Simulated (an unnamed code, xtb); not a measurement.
Isomers of C3H9SSb in order of energy

8 gas-phase structures of C3H9SSb, found in a search over its isomers (lower ones may exist). Each was relaxed with GFN2-xTB; where two conformers were screened, the lower at r2SCAN-D4/def2-SVP//GFN2-xTB is listed:

A. `CCC[S][SbH2]`, a singlet
B. `C[CH2][SbH][S]C`, a singlet
C. `C[CH2][Sb]([CH3])[SH]`, a singlet
D. `CC[CH2][SbH][SH]`, a singlet
E. `CC(C)[S][SbH2]`, a singlet
F. `CC[S][SbH][CH3]`, a singlet
G. `C[S][Sb]([CH3])[CH3]`, a singlet
H. `C[CH](C)[SbH][SH]`, a singlet

Task: Which do you expect lowest at r2SCAN-D4/def2-SVP//GFN2-xTB, and how would the others follow?

Result: Calculated order at r2SCAN-D4/def2-SVP//GFN2-xTB: C (0.0), H (3.2), D (3.2), G (3.5), F (5.7), E (7.4), B (8.3), A (9.8) kcal/mol. Less than 1 kcal/mol parts H and D; D and G; E and B, so the order within those pairs means little.

Energies above the lowest of each column, in kcal/mol; the last columns are at r2SCAN-D4/def2-SVP geometries and were run for some of them only (a dash: not run or not comparable):

| structure | GFN2-xTB | HF/STO-3G | r2SCAN-D4/def2-SVP//GFN2-xTB | r2SCAN-D4/def2-SVP | CCSD(T)/def2-SVP + ΔMP2/def2-TZVPP |
| --- | --- | --- | --- | --- | --- |
| C | 2.0 | 2.1 | 0.0 | 0.0 | 0.0 |
| H | 0.0 | 11.5 | 3.2 | 3.1 | 5.8 |
| D | 0.6 | 8.5 | 3.2 | 3.2 | 5.9 |
| G | 9.1 | 0.0 | 3.5 | 3.8 | – |
| F | 5.4 | 5.8 | 5.7 | – | – |
| E | 3.0 | 15.7 | 7.4 | – | – |
| B | 8.0 | 8.4 | 8.3 | – | – |
| A | 3.8 | 13.0 | 9.8 | – | – |

CCSD(T)/def2-SVP + ΔMP2/def2-TZVPP puts C lowest of those it was run on; GFN2-xTB picks H, HF/STO-3G picks G. Flexible structures stand in one conformer each, not always the lowest. Frequencies (r2SCAN-D4/def2-SVP) were run for C, D, H alone. The ΔMP2 step shifts differences by up to 4.5 kcal/mol, which makes them less sure. Atoms past krypton carry core potentials in the def2 sets, without spin–orbit terms. ΔMP2 is the change of the MP2 energy from the smaller to the larger basis.

Over these structures GFN2-xTB departs from r2SCAN-D4/def2-SVP//GFN2-xTB by 2.9 kcal/mol on average once a common shift is removed. The r2SCAN-D4/def2-SVP//GFN2-xTB energy: about 3.5 s on a shared host (unnamed code, xtb 6.7.1).
